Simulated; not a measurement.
The curium ion Cm25+, configuration [Xe] 4f14 5d3. Method: scalar-relativistic Kohn-Sham, exchange-only LDA, spin-polarised, spherical densities, point nucleus; open shells are filled with parallel spins first (spin-orbit coupling, left out, can overturn this in heavy ions); computed with a radial shooting solver on a logarithmic mesh with Libxc functionals. Some entries of the table are withheld. Estimate them.

| orbital | occ. | eigenvalue (Ry) | r(max) (bohr) | <r> (bohr) |
|---|---|---|---|---|
| 1s up | 1 | -9519.914 | 0.007493 | 0.01278 |
| 1s down | 1 | -9519.911 | 0.007493 | 0.01278 |
| 2s up | 1 | -1847.552 | 0.04514 | 0.05365 |
| 2s down | 1 | -1847.483 | 0.04514 | 0.05365 |
| 2p up | 3 | -1518.047 | 0.03910 | 0.05066 |
| 2p down | 3 | -1517.986 | 0.03910 | 0.05066 |
| 3s up | 1 | -507.0361 | 0.1281 | 0.1385 |
| 3s down | 1 | -506.9968 | 0.1281 | 0.1385 |
| 3p up | 3 | -416.5535 | 0.1321 | 0.1438 |
| 3p down | 3 | -416.5123 | 0.1321 | 0.1438 |
| 3d up | 5 | -343.6890 | 0.1081 | 0.1310 |
| 3d down | 5 | -343.6328 | 0.1081 | 0.1310 |
| 4s up | 1 | -165.3703 | 0.2841 | 0.2976 |
| 4s down | 1 | -165.2998 | 0.2841 | 0.2976 |
| 4p up | 3 | -135.7236 | 0.3057 | 0.3222 |
| 4p down | 3 | -135.6512 | 0.3057 | 0.3221 |
| 4d up | 5 | -107.9210 | 0.3078 | 0.3322 |
| 4d down | 5 | -107.8362 | 0.3078 | 0.3321 |
| 4f up | 7 | -79.20514 | 0.2636 | 0.3219 |
| 4f down | 7 | -79.11773 | 0.2635 | 0.3216 |
| 5s up | 1 | -69.73933 | 0.5730 | 0.5880 |
| 5s down | 1 | -69.40664 | 0.5719 | 0.5868 |
| 5p up | 3 | -59.53060 | (1) | 0.6466 |
| 5p down | 3 | -59.15315 | (2) | 0.6456 |
| 5d up | 3 | (3) | 0.6845 | 0.7055 |
| 5d down | 0 | (4) | 0.6833 | 0.7049 |

Answer. 
(1) 5p up r(max) (bohr): 0.6306
(2) 5p down r(max) (bohr): 0.6294
(3) 5d up eigenvalue (Ry): -49.09392
(4) 5d down eigenvalue (Ry): -48.69667

Time and hardware: the run behind this took 0.37 s of wall time on one thread (processor not recorded).
